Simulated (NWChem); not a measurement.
System: CH₇BO; SMILES of its parts B.CO

NWChem input:

```
start job
memory heap 200 mb stack 900 mb global 1100 mb
geometry units angstroms noautoz
  B     -0.255256     1.412396     0.011451
  H     -0.911315     1.370954    -1.023150
  H     -0.920802     1.413528     1.032440
  H      0.668891     2.208060    -0.005128
  C     -0.294140    -1.194585    -0.021079
  O      0.525078    -0.032186     0.061248
  H     -0.883144    -1.191580    -0.950645
  H     -0.974952    -1.152887     0.836749
  H      0.336626    -2.091968     0.045336
  H      1.187666    -0.028638    -0.641222
end
basis spherical
  * library def2-svp
end
dft
  xc bhlyp
  iterations 150
  mulliken
end
task dft energy
```

The geometry was optimised at PBE0/def2-SVP.

Problem. Predict the main results of this run. (BHandHLYP/def2-SVP.) Quantities: energy (Ha); highest occupied level (eV); orbital gap (eV); dipole (D).

Solution. The energy (Ha) is -142.17, the highest occupied level (eV) is -9.13 and the orbital gap (eV) is 10.54. The dipole (D) is 5.01.
